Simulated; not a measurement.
trans-NiCl2(CO)2 (NiC2Cl2O2), relaxed as a singlet with RKS PBE0-D4/def2-SVP, starting from the GFN2-xTB geometry. Force threshold 0.02 eV/Å.

The restricted singlet is unstable towards broken spin symmetry in Hartree–Fock (as tested in another run); at PBE0-D4/def2-SVP this wasn't settled. The relaxation made no stability test and no search for a lower SCF solution. No other spin state of charge 0 was run.

Start:

Cartesian coordinates in Å:
```
C 0.525 -1.083 1.265
C -0.548 1.087 -1.291
Cl -1.032 -1.797 -0.238
Cl 1.038 1.764 0.291
Ni -0.015 0.002 -0.007
O 0.828 -1.843 2.053
O -0.797 1.870 -2.072
```

```
step  energy (eV)  largest force component (eV/Å)  SCF passes
   1  -72219.1977                           2.007          19
   2  -72219.5783                           1.486          27
   3  -72219.7337                           2.450          27
   4  -72219.8115                           0.185          28
   5  -72219.8186                           0.005          28
```

Force components are those of the run's own axes.

End:

```xyz
7

C     0.6235   -1.0441    1.3644
C    -0.6229    1.0440   -1.3645
Cl   -1.2694   -1.6152   -0.6459
Cl    1.2659    1.6149    0.6471
Ni   -0.0014   -0.0005    0.0002
O     1.0075   -1.6892    2.2037
O    -1.0031    1.6901   -2.2048
```

By distances, no bond broke or formed. The bond that changes most is Cl4–Ni5, from 2.07 to 2.15 Å (atoms count from 1).

No frequencies were taken in this run, so the end may be a saddle point.

Run time 10 s (4 threads of Arm Neoverse V2 on a shared host).
